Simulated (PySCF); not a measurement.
**J couplings in C$_{2}$H$_{5}$AsF$_{2}$**

Geometry (Å), atoms numbered from 1 in this order:
```xyz
10

F    -0.725   -1.430   -0.629
C    -1.076   -0.177   -0.252
F    -1.706   -0.273    0.942
C     0.144    0.693   -0.139
As    1.465   -0.035    1.163
H    -1.807    0.204   -0.989
H     0.598    0.815   -1.132
H    -0.164    1.686    0.221
H     2.090   -1.022    0.184
H     2.503    1.032    0.824
```

Indirect spin–spin couplings were computed at B3LYP/pcJ-1 (pcSseg-1 on As) (spin–dipole term only in couplings to heteroatoms) (PySCF) on a PBE0-D3(BJ)/def2-SVP structure, for the isolated molecule, without vibrational or relativistic corrections. Couplings are averaged over pairs made equivalent by symmetry, fast rotation or ring inversion, so a value needn't be that of the named pair in this geometry, while other rotamers aren't included; one pair stands for each set, and the list holds those of at least 1.5 Hz over up to four bonds. One-bond C–F couplings come out tens of Hz too large with common functionals.

Isotopes: $^{19}$F, $^{13}$C, $^{1}$H.

```json
{"pair": "F1, C2", "bonds": "1", "J (Hz)": "-298.7"}
{"pair": "C2, C4", "bonds": "1", "J (Hz)": "49.7"}
{"pair": "C2, H6", "bonds": "1", "J (Hz)": "187.8"}
{"pair": "C4, H7", "bonds": "1", "J (Hz)": "141.0"}
{"pair": "F1, F3", "bonds": "2", "J (Hz)": "237.6"}
{"pair": "F1, C4", "bonds": "2", "J (Hz)": "28.0"}
{"pair": "F1, H6", "bonds": "2", "J (Hz)": "65.9"}
{"pair": "C4, H6", "bonds": "2", "J (Hz)": "?"}
{"pair": "H7, H8", "bonds": "2", "J (Hz)": "?"}
{"pair": "H9, H10", "bonds": "2", "J (Hz)": "-12.0"}
{"pair": "F1, H8", "bonds": "3", "J (Hz)": "?"}
{"pair": "C2, H9", "bonds": "3", "J (Hz)": "?"}
{"pair": "H6, H7", "bonds": "3", "J (Hz)": "2.4"}
{"pair": "H7, H9", "bonds": "3", "J (Hz)": "?"}
{"pair": "F1, H9", "bonds": "4", "J (Hz)": "2.1"}
```

Q: Estimate the withheld couplings, with signs.

A: 
- $^{2}J$(C4,H6) = 8.8 Hz (angle at C2 113°)
- $^{2}J$(H7,H8) = -14.1 Hz (angle at C4 108°)
- $^{3}J$(F1,H8) = 43.2 Hz (dihedral angle 177°)
- $^{3}J$(C2,H9) = 3.9 Hz (mean over equivalent pairs that range from 0.0 to 7.7 Hz in this conformer)
- $^{3}J$(H7,H9) = 6.7 Hz (mean over equivalent pairs that range from 2.9 to 11.5 Hz in this conformer)

Relativistic effects of the heavier atoms present are left out.

Cost: the PySCF run behind this (10 atoms in its input) needed 38 s of wall time on one thread (processor not recorded).
